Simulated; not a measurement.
Results of a calculation; reference values are marked as such.
Species: Es+. Configuration: [Rn] 5f12 (not the ground configuration). Code: a radial shooting solver on a logarithmic mesh with Libxc functionals. Model: scalar-relativistic Kohn-Sham, r2SCAN, spin-unpolarised, spherical densities, finite nucleus; meta-GGA in the generalised Kohn-Sham scheme; Fermi nuclear charge, rms radius 5.85 fm (estimated from 0.836 A^(1/3) + 0.57 fm).

Normalised radial functions P(r) = r R(r), r in bohr:

r              6s
0.00122    0.0949
0.001421   0.1027
0.001641   0.1101
0.001895   0.1175
0.002206   0.1250
0.002548   0.1315
0.002966   0.1374
0.003425   0.1417
0.003956   0.1440
0.004605   0.1439
0.005318   0.1406
0.006142   0.1333
0.00715    0.1207
0.008258   0.1031
0.009614   0.0781
0.0111     0.0481
0.01282    0.0119
0.01493   -0.0319
0.01724   -0.0769
0.02007   -0.1246
0.02318   -0.1655
0.02677   -0.1967
0.03116   -0.2120
0.03599   -0.2031
0.04156   -0.1664
0.04838   -0.0957
0.05588   -0.0027
0.06505    0.1103
0.07513    0.2113
0.08676    0.2809
0.101      0.2924
0.1167     0.2270
0.1347     0.0882
0.1568    -0.1084
0.1811    -0.2891
0.2109    -0.4023
0.2435    -0.3804
0.2812    -0.2158
0.3274     0.0717
0.3781     0.3609
0.4402     0.5632
0.5084     0.5666
0.5871     0.3617
0.6835    -0.0265
0.7893    -0.4480
0.9116    -0.8047
1.061     -1.0229
1.226     -1.0547
1.427     -0.9359
1.648     -0.7392
1.903     -0.5222
2.215     -0.3205
2.559     -0.1785
2.955     -0.0871
3.44      -0.0348
3.973     -0.0124
4.625     -0.0034
5.341     -0.0008

6s: eigenvalue -61.105 eV, 5 radial nodes at r = 0.0134, 0.0561, 0.145, 0.316, 0.677 bohr, <r> = 1.29 bohr, 90 % of the charge inside 1.85 bohr.

Time and hardware: the calculation behind this took 0.16 s on one thread (processor not recorded).
